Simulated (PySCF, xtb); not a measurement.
C2HCl2, SMILES Cl[C]=CCl (connectivity only; charge and spin as stated), charge +1, multiplicity 1.

Harmonic wavenumbers (cm⁻¹) from GFN2-xTB (xtb) at its own minimum, in rising order: 112, 264, 419, 582, 654, 871, 949, 1845, 2802.

### Question
What does B3LYP-D3(BJ)/def2-SVP (PySCF) give at its own minimum? (An estimate is asked for; the answer gives what the named calculation found.)

### Answer
88, 258, 487, 722, 732, 897, 1146, 1844, 3090. Paired by order, the mean absolute difference is 92 cm⁻¹ and the zero-point energies are 12.1 and 13.2 kcal/mol.
